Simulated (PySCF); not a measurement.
Species: `FC/C=C/CCC(F)(F)F`. The columns A, B, C and D hold Mulliken, IAO, Hirshfeld and ESP-fitted charges (e) of one PBE0/pcSseg-1 density (PySCF), in a shuffled order. Coordinates in Å (PBE0-D3(BJ)/def2-SVP); the density's dipole moment is (-1.91, 0.86, -1.02) D.

```
atom       x       y       z       A       B       C       D
  F1  -3.491  -0.609   0.669  -0.105  -0.327  -0.230  -0.319
  C2  -3.236   0.195  -0.409  +0.028  +0.245  +0.115  +0.046
  C3  -1.782   0.241  -0.736  -0.060  -0.293  -0.213  -0.175
  C4  -0.840  -0.439  -0.081  -0.046  -0.148  -0.192  -0.145
  C5   0.620  -0.392  -0.397  -0.070  -0.207  -0.030  -0.256
  C6   1.443   0.131   0.777  -0.092  -0.312  -0.216  -0.301
  C7   2.920   0.173   0.492  +0.260  +0.797  +0.581  +0.812
  F8   3.201   0.965  -0.550  -0.093  -0.275  -0.203  -0.288
  F9   3.604   0.637   1.542  -0.095  -0.268  -0.215  -0.284
 F10   3.404  -1.042   0.203  -0.093  -0.274  -0.202  -0.287
 H11  -3.813  -0.181  -1.275  +0.049  +0.120  +0.077  +0.145
 H12  -3.611   1.212  -0.187  +0.049  +0.118  +0.082  +0.145
 H13  -1.511   0.886  -1.581  +0.049  +0.112  +0.143  +0.143
 H14  -1.150  -1.071   0.759  +0.039  +0.119  +0.169  +0.149
 H15   0.800   0.240  -1.281  +0.039  +0.136  +0.065  +0.142
 H16   0.979  -1.404  -0.650  +0.041  +0.153  +0.063  +0.152
 H17   1.132   1.151   1.049  +0.048  +0.153  +0.103  +0.162
 H18   1.303  -0.498   1.670  +0.051  +0.151  +0.103  +0.159
```

Task: Which column most likely holds the ESP-fitted charges?

Result: C. Σ q r misses the density's dipole by 0.07 D (C), 0.89 D (A), 1.16 D (D), 1.17 D (B). Charges fitted to the outside potential are the only set here that is tied to the molecule's multipoles.

Task: And the Hirshfeld charges?

Result: A. The mean sizes are 0.073 e (A), 0.167 e (C), 0.228 e (D), 0.234 e (B), and Hirshfeld charges are commonly the smallest of these schemes.

As computed, A = Hirshfeld, B = Mulliken, C = ESP-fitted, D = IAO. Hydrogens on carbon: Hirshfeld +0.04 to +0.05, Mulliken +0.11 to +0.15, ESP-fitted +0.06 to +0.17, IAO +0.14 to +0.16 e.

The Mulliken scheme counts on each atom the diagonal of the density matrix times the overlap matrix over that atom's basis functions. The ESP scheme fits charges at the nuclei, held to the total charge, to the electrostatic potential on points at 1.4 to 2.0 times the van der Waals radii.

One conformer (not necessarily the lowest) at the PBE0-D3(BJ)/def2-SVP geometry, without solvent, vibrations or thermal averaging.

These values come from a run that also computed NMR shieldings. Hardware: one thread, Arm Neoverse N1 (aarch64), no GPU, shared host with 64 logical CPUs at a one-minute load of 56. Cost: 65 s, 0.89 GiB resident at most.

Conformer computed: `[F:1][CH2:2]/[CH:3]=[CH:4]/[CH2:5][CH2:6][C:7]([F:8])([F:9])[F:10]`: F1–C2–C3–C4 1°, C3–C4–C5–C6 119°, C4–C5–C6–C7 179°, C5–C6–C7–F8 60°.
